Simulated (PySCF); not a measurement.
# Substituent chemical shifts

Parent skeleton `[OH:1][SiH:2]1[S:3][CH:4]=[CH:5][S:6]1`; one hydrogen on atom 2 is replaced by X. Hydrogens on one atom are averaged.

How the numbers were obtained: structure optimised with GFN2-xTB, σ from GIAO-PBE0/pcSseg-1, in PySCF 2.14 (averaged over atoms made equivalent by symmetry, fast rotation or ring inversion, gas phase, relativity neglected, a single conformation).

Referencing at the same level of theory: H2O for 17O (σ = 336.08 ppm); 29Si (σ = 349.16 ppm) and 13C (σ = 186.93 ppm) and 1H (σ = 31.72 ppm) against TMS; CS2 for 33S (σ = 503.73 ppm).

Parent (X = H): O1 72.2, Si2 19.9, S3/S6 -10.4, C4/C5 126.4, H(C4)/H(C5) 6.02 ppm. Effects are Δδ = δ(X) − δ(H), positive for deshielding.

Q: Order these by the shift of S3/S6, most shielded first.
A. X = COOCH3
B. X = CH2SiH3
C. X = OC2H5
D. X = vinyl
E. X = SSiH3
F. X = SH

A: C (-12.4 ppm), D (-4.9 ppm), B (+0.5 ppm), A (+7.1 ppm), E (+10.6 ppm), F (+24.8 ppm).

Q: Order these by the shift of O1, most shielded first.
A. X = vinyl
B. X = OCHO
C. X = OC2H5
D. X = SSiH3
E. X = CH2SiH3

A: A (+3.1 ppm), C (+15.9 ppm), E (+20.8 ppm), D (+23.3 ppm), B (+27.4 ppm).

Experimental scales use liquid or dissolved standards, which lie at an offset from isolated H2O (liquid H2O: subtract about 36 ppm).

Time and hardware: 10 timed runs behind this (PBE0/pcSseg-1 NMR shielding; inputs of 10 to 17 atoms) needed 27 to 86 s of wall time each (median 72 s), on one thread of Arm Neoverse N1. The hosts were shared, so the times are rough.
